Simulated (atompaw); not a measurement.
# Plane-wave convergence, PAW (atompaw) potential for osmium

| Item | Value |
| --- | --- |
| Element | osmium (Os) |
| Generator | atompaw 4.2.0.5 |
| Type | PAW |
| Functional | LDA (PW92) |
| Relativity | non-relativistic |
| Frozen core | [Kr] 4d10 |
| Valence charge | 30 |
| Reference configuration | 4f14 5s2 5p6 5d6.5 6s1.5 6p0 |
| Partial waves | 5s (bound): rc 1.65 bohr; 6s (bound): rc 1.80 bohr; 5p (bound): rc 2.15 bohr; 6p (bound, empty): rc 2.35 bohr; 5d (bound): rc 1.30 bohr; 5d channel at 0.1 Ry: rc 2.35 bohr; 4f (bound): rc 0.90 bohr; 4f channel at -0.15 Ry: rc 0.90 bohr |
| Local potential | bessel scheme, radius 2.00 bohr |
| Core correction | smooth core density matched at 1.95 bohr |
| Augmentation charge | sinc compensation charge, radius 2.30 bohr; PAW radius 2.35 bohr; waves and projectors: custom polynom vanderbiltortho |

The pseudo-atom Hamiltonian at the reference potential is diagonalised in spherical Bessel functions j_l(qr) that vanish at 20 bohr, with q² up to the cutoff. All-electron valence levels (Ry): 5s -5.3599, 6s -0.3498, 5p -3.4029, 6p -0.0980, 5d -0.5073, 4f -4.5184.

**Question.** How do the lowest levels (Ry) of each channel move with the cutoff, and are there ghosts?

**Answer.**

```
cutoff (Ry)     s #1     s #2     p #1     p #2    p #3     d #1     f #1  Σ f·Δε (mRy)
          8  -5.1277  -0.3218  -2.9759  -0.0884  0.0514  -0.2164   0.1091       69741.4
         18  -5.3590  -0.3496  -3.4010  -0.0979  0.0495  -0.4295   0.1091       65301.3
         35  -5.3598  -0.3498  -3.4028  -0.0980  0.0494  -0.5063   0.1091       64789.4
         55  -5.3599  -0.3498  -3.4029  -0.0980  0.0494  -0.5070   0.1090       64782.8
         90  -5.3599  -0.3498  -3.4029  -0.0980  0.0494  -0.5073  -3.6518       12129.2
        140  -5.3599  -0.3498  -3.4029  -0.0980  0.0494  -0.5073  -4.4928         355.7
        230  -5.3599  -0.3498  -3.4029  -0.0980  0.0494  -0.5073  -4.5145          51.0
        400  -5.3599  -0.3498  -3.4029  -0.0980  0.0494  -0.5073  -4.5182           0.0
```

Result: no extra level below or beside the all-electron valence levels (s, p, d, f tested); 10 mRy is reached at over 300 Ry and 1 mRy at over 300 Ry.

Timing: the atompaw run behind this needed 1 s on one thread (processor not recorded).
